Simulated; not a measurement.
Reaction (silylene loss): `[SiH3][SiH]1CBC1` → `B1C[SiH2]C1` + `[SiH2]`

Isolated molecules relaxed with PBE0-D4/def2-TZVP; ΔE leaves out vibrations. CBS: MP2 limit from def2 TZ/QZ plus the TZ coupled-cluster correction, frozen cores. This one scheme is used for every species. DFT in def2-TZVPP. B3LYP here is the variant with VWN-RPA as its local correlation; programs differ in this.

`[SiH3][SiH]1CBC1`:

Cartesian coordinates in Å:
```
Si 1.969 -0.953 0.471
Si 0.288 0.185 -0.678
C -1.475 -0.593 -0.686
B -1.498 0.324 0.566
C -0.647 1.585 0.259
H 3.171 -0.089 0.628
H 1.477 -1.341 1.820
H 2.367 -2.182 -0.267
H 0.734 0.603 -2.034
H -1.688 -1.655 -0.611
H -1.870 -0.173 -1.616
H -1.635 -0.106 1.677
H -0.966 2.205 -0.584
H -0.227 2.189 1.056
```

`B1C[SiH2]C1`:

```xyz
11

B    -0.004    0.926   -0.667
C    -1.284    0.184   -0.186
Si    0.082   -0.565    0.925
C     1.179   -0.079   -0.566
H     0.135    2.113   -0.583
H    -1.573   -0.696   -0.770
H    -2.157    0.723    0.167
H     0.354    0.141    2.200
H    -0.035   -2.024    1.169
H     2.209    0.257   -0.506
H     1.093   -0.980   -1.182
```

`[SiH2]`:

Cartesian coordinates in Å:
```
Si -0.473 -0.337 -0.411
H -0.554 0.417 0.913
H 1.027 -0.080 -0.502
```

CCSD(T)/CBS gives +240.1 kJ/mol.

**Question.** Another level gave +232.4 kJ/mol. Which?
A. B3LYP/def2-TZVPP
B. B3LYP-D4/def2-TZVPP
C. PBE/def2-TZVPP
D. B2PLYP/def2-TZVPP

**Answer.** D. B2PLYP 232.4, B3LYP 222.0, PBE 246.1, B3LYP-D4 237.2 kJ/mol.

Largest T1 diagnostic among the species: 0.014.

From PBE to PBE0 (25 % exact exchange), in def2-TZVPP and without D4, ΔE moves by +5.5 kJ/mol. The D4 term adds +15.2 kJ/mol with B3LYP and +8.6 kJ/mol with PBE0; it sums over pairs of atoms, weighted by their polarisabilities, and B3LYP, whose exchange is more repulsive, gets the larger term.

CCSD(T)/CBS has its own doubt, a few kJ/mol and more with outer-core shells, so smaller differences from it don't rank the levels.

Wall-clock times of runs on species here (3 to 14 atoms): PBE0-D4/def2-TZVPP single point (3 runs), 0.25 to 6 s each on 2 to 4 threads; B3LYP-D4/def2-TZVPP single point (3 runs), 0.3 to 10 s each on 2 to 4 threads; PBE0-D4/def2-TZVP relaxation (3 runs), 1.3 to 44 s each on 2 to 4 threads; PBE0-D4/def2-TZVP vibrational analysis (2 runs), 0.9 s to 3.4 min each on 2 threads; CCSD(T)/def2-TZVPP single point (3 runs), 0.35 s to 17 min each on 2 to 4 threads. The processor was Arm Neoverse V1 (where recorded). Some hosts were shared, so the times are rough. The program was a development build.
